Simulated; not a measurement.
Sm(CH2SiH3)3 (C₃H₁₅Si₃Sm). The state is a sextet with charge 0. Geometry PBE0-D4/def2-SVP; atoms count from 1.

Cartesian coordinates in Å:
```
Sm 0.146 -0.041 -0.162
C -0.362 1.185 -2.243
Si -1.470 -0.149 -2.833
H -0.874 2.149 -2.085
H 0.532 1.335 -2.873
H -1.335 -1.243 -1.724
H -2.937 0.134 -2.824
H -1.094 -0.910 -4.064
C -1.189 0.649 1.714
Si -0.714 2.280 2.461
H -2.238 0.687 1.355
H -1.120 -0.152 2.477
H 0.708 2.228 2.949
H -0.760 3.359 1.414
H -1.544 2.771 3.615
C 2.360 -0.917 0.481
Si 1.782 -2.648 0.337
H 3.172 -0.655 -0.218
H 2.641 -0.630 1.509
H 1.638 -3.443 1.594
H 0.296 -2.495 -0.128
H 2.361 -3.495 -0.750
```

In the def2 sets Sm takes a core potential; there is no spin–orbit coupling. With an open 4f shell the SCF may have ended on a state above the lowest.

Problem. Estimate the Mulliken populations from the PBE0/def2-TZVP orbitals of the program.

Solution. 
```json
{"atom": "Sm1", "charge (e)": "1.18", "spin (α − β)": "5.20", "d electrons": "11.18"}
{"atom": "C2", "charge (e)": "-0.74", "spin (α − β)": "-0.06", "d electrons": "–"}
{"atom": "Si3", "charge (e)": "0.14", "spin (α − β)": "0.00", "d electrons": "–"}
{"atom": "H4", "charge (e)": "0.16", "spin (α − β)": "0.00", "d electrons": "–"}
{"atom": "H5", "charge (e)": "0.15", "spin (α − β)": "0.00", "d electrons": "–"}
{"atom": "H6", "charge (e)": "-0.04", "spin (α − β)": "-0.01", "d electrons": "–"}
{"atom": "H7", "charge (e)": "-0.01", "spin (α − β)": "0.00", "d electrons": "–"}
{"atom": "H8", "charge (e)": "-0.01", "spin (α − β)": "0.00", "d electrons": "–"}
{"atom": "C9", "charge (e)": "-0.77", "spin (α − β)": "-0.06", "d electrons": "–"}
{"atom": "Si10", "charge (e)": "0.13", "spin (α − β)": "0.00", "d electrons": "–"}
{"atom": "H11", "charge (e)": "0.15", "spin (α − β)": "0.00", "d electrons": "–"}
{"atom": "H12", "charge (e)": "0.15", "spin (α − β)": "0.00", "d electrons": "–"}
{"atom": "H13", "charge (e)": "-0.04", "spin (α − β)": "0.00", "d electrons": "–"}
{"atom": "H14", "charge (e)": "-0.04", "spin (α − β)": "0.00", "d electrons": "–"}
{"atom": "H15", "charge (e)": "-0.04", "spin (α − β)": "-0.01", "d electrons": "–"}
{"atom": "C16", "charge (e)": "-0.74", "spin (α − β)": "-0.06", "d electrons": "–"}
{"atom": "Si17", "charge (e)": "0.14", "spin (α − β)": "0.00", "d electrons": "–"}
{"atom": "H18", "charge (e)": "0.16", "spin (α − β)": "0.00", "d electrons": "–"}
{"atom": "H19", "charge (e)": "0.16", "spin (α − β)": "0.00", "d electrons": "–"}
{"atom": "H20", "charge (e)": "-0.01", "spin (α − β)": "0.00", "d electrons": "–"}
{"atom": "H21", "charge (e)": "-0.04", "spin (α − β)": "-0.01", "d electrons": "–"}
{"atom": "H22", "charge (e)": "-0.01", "spin (α − β)": "0.00", "d electrons": "–"}
```
Mulliken values depend strongly on the basis.

Problem. Where does the spin sit?

Solution. Summed by element: Sm 5.20, C -0.19, Si 0.00, H -0.01, of 5 unpaired in all. Largest on single atoms: Sm1 5.20, C2 -0.06, C16 -0.06.

Problem. And the Mayer bond orders between heavy atoms (over 0.3)?

Solution. Sm1–C2 0.59 (2.47 Å); Sm1–C9 0.66 (2.40 Å); Sm1–C16 0.59 (2.47 Å); C2–Si3 1.14 (1.83 Å); C9–Si10 1.07 (1.86 Å); C16–Si17 1.14 (1.83 Å).
